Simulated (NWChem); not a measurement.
|  | SMILES | formula | geometry optimised at |
|---|---|---|---|
| A | O=CB1OCO1 | C2H3BO3 | PBE0/def2-SVP |
| B | FC1=CCCC1 | C5H7F | PBE-D3(BJ)/def2-SVP |
| C | [Be]([CH3])[CH3] | C2H6Be | B3LYP/6-31G* (spherical d) |
| D | CC(C)CCl | C4H9Cl | PBE0/def2-SVP |

Rank by static isotropic polarisability, lowest first, as NWChem gives it at Hartree-Fock/6-31+G*. Flexible species stand in one conformer each, which need not be the lowest.

C (35.1 bohr³), A (37.7 bohr³), B (53.5 bohr³), D (55.8 bohr³)
